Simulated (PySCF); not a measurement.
CN, charge +1, singlet, at a GFN2-xTB geometry (a state made from the parent by changing its charge); CAMB3LYP/6-311G** (PySCF).

PySCF was given this input:
```python
from pyscf import gto, scf, dft

mol = gto.Mole()
mol.atom = '''
    C    -0.000000   -0.000000   -0.593373
    N     0.000000    0.000000    0.508605
'''
mol.basis = '6-311g**'
mol.charge = 1
mol.spin = 0
mol.verbose = 4
mol.build()

mf = dft.RKS(mol)
mf.xc = 'camb3lyp'
mf.grids.atom_grid = (99, 590)
mf.grids.prune = None
mf.kernel()
```

Question: What does PySCF print? Leave out banner, timings and long lists.

Answer: 
```
PySCF version 2.14.0

[INPUT] verbose = 4
[INPUT] num. atoms = 2
[INPUT] num. electrons = 12
[INPUT] charge = 1
[INPUT] spin (= nelec alpha-beta = 2S) = 0
[INPUT] symmetry False subgroup None
[INPUT] Mole.unit = angstrom
[INPUT] Symbol           X                Y                Z      unit          X                Y                Z       unit  Magmom
[INPUT]  1 C      0.000000000000   0.000000000000  -0.593373000000 AA    0.000000000000   0.000000000000  -1.121312459712 Bohr   0.0
[INPUT]  2 N      0.000000000000   0.000000000000   0.508605000000 AA    0.000000000000   0.000000000000   0.961124155584 Bohr   0.0

nuclear repulsion = 20.1686810976626
number of shells = 16
number of NR pGTOs = 62
number of NR cGTOs = 36
basis = 6-311g**
ecp = {}

******** <class 'pyscf.dft.rks.RKS'> ********
method = RKS
initial guess = minao
damping factor = 0
level_shift factor = 0
DIIS = <class 'pyscf.scf.diis.CDIIS'>
diis_start_cycle = 1
diis_space = 8
diis_damp = 0
SCF conv_tol = 1e-09
SCF conv_tol_grad = None
SCF max_cycles = 50
direct_scf = True
direct_scf_tol = 1e-13
XC library pyscf.dft.libxc version 7.1.2
    S. Lehtola, C. Steigemann, M. J. T. Oliveira, and M. A. L. Marques,  SoftwareX 7, 1–5 (2018)
XC functionals = camb3lyp
    T. Yanai, D. P. Tew, and N. C. Handy,  Chem. Phys. Lett. 393, 51 (2004)
radial grids:
    Treutler-Ahlrichs [JCP 102, 346 (1995); DOI:10.1063/1.469408] (M4) radial grids

becke partition: Becke, JCP 88, 2547 (1988); DOI:10.1063/1.454033
pruning grids: None
grids dens level: 3
symmetrized grids: False
atomic radii adjust function: <function treutler_atomic_radii_adjust>
User specified grid scheme (99, 590)
small_rho_cutoff = 0
Set gradient conv threshold to 3.16228e-05
Initial guess from minao.
tot grids = 116824
init E= -92.8913400054191
  HOMO = -0.421405469580627  LUMO = -0.329147724498327  gap/eV = 2.51046
cycle= 1 E= -92.0035112117276  delta_E= 0.888  |g|= 0.595  |ddm|= 1.41
  HOMO = -0.924634286617378  LUMO = -0.701947448449637  gap/eV = 6.05962
cycle= 2 E= -91.2652199796993  delta_E= 0.738  |g|= 1.98  |ddm|= 1.27
  HOMO = -0.914306640698306  LUMO = -0.697804613955391  gap/eV = 5.89132
cycle= 3 E= -92.1076173099361  delta_E= -0.842  |g|= 0.16  |ddm|= 0.998
  HOMO = -0.86486878953869  LUMO = -0.650429509333783  gap/eV = 5.83519
cycle= 4 E= -92.112076752773  delta_E= -0.00446  |g|= 0.0245  |ddm|= 0.0906
  HOMO = -0.864337971730021  LUMO = -0.643614295599669  gap/eV = 6.00620
cycle= 5 E= -92.1121990605217  delta_E= -0.000122  |g|= 0.00236  |ddm|= 0.0175
  HOMO = -0.86400554176239  LUMO = -0.643178723122674  gap/eV = 6.00900
cycle= 6 E= -92.1122018439603  delta_E= -2.78e-06  |g|= 0.00101  |ddm|= 0.00408
  HOMO = -0.863918967264906  LUMO = -0.643177971798117  gap/eV = 6.00667
cycle= 7 E= -92.1122023291553  delta_E= -4.85e-07  |g|= 0.000573  |ddm|= 0.00119
  HOMO = -0.86392686583479  LUMO = -0.643217732245184  gap/eV = 6.00580
cycle= 8 E= -92.1122024646822  delta_E= -1.36e-07  |g|= 0.000101  |ddm|= 0.000766
  HOMO = -0.863924685791986  LUMO = -0.643219801538791  gap/eV = 6.00569
cycle= 9 E= -92.1122024671421  delta_E= -2.46e-09  |g|= 4.08e-06  |ddm|= 7.91e-05
  HOMO = -0.863925220863387  LUMO = -0.643220035242976  gap/eV = 6.00569
cycle= 10 E= -92.1122024671469  delta_E= -4.75e-12  |g|= 1.48e-06  |ddm|= 5.31e-06
  HOMO = -0.863925469187507  LUMO = -0.643220112855488  gap/eV = 6.00570
Extra cycle  E= -92.112202467143  delta_E= 3.88e-12  |g|= 4.74e-06  |ddm|= 2.76e-06
converged SCF energy = -92.112202467143
```
